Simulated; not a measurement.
Z-matrix (Å, degrees):
```
C
H 1 1.0926
H 1 1.0926 2 110.70
C 1 1.5917 2 112.70 3 -127.23
B 4 1.3652 1 77.47 2 -116.91
H 4 1.0714 5 156.27 1 179.97
B 5 1.5669 4 112.90 6 179.94
H 7 1.1763 5 156.85 4 -179.95
```
Charge 0, spin multiplicity 1.

These are the program with frozen-core CCSD(T)/cc-pVTZ // CAM-B3LYP-D3(BJ)/def2-TZVP values and carry that method's errors.

The HF energy comes out as -127.33021 Ha and the MP2 correlation energy is -0.51992 Ha.

Problem. Estimate the CCSD correlation energy, the (T) correction, the total energy and the T1 diagnostic.

Solution. 
```json
{
 "CCSD correlation energy": "-0.54878 Ha",
 "(T) correction": "-0.02896 Ha",
 "CCSD(T) total energy": "-127.90795 Ha",
 "T1 diagnostic": "0.017"
}
```
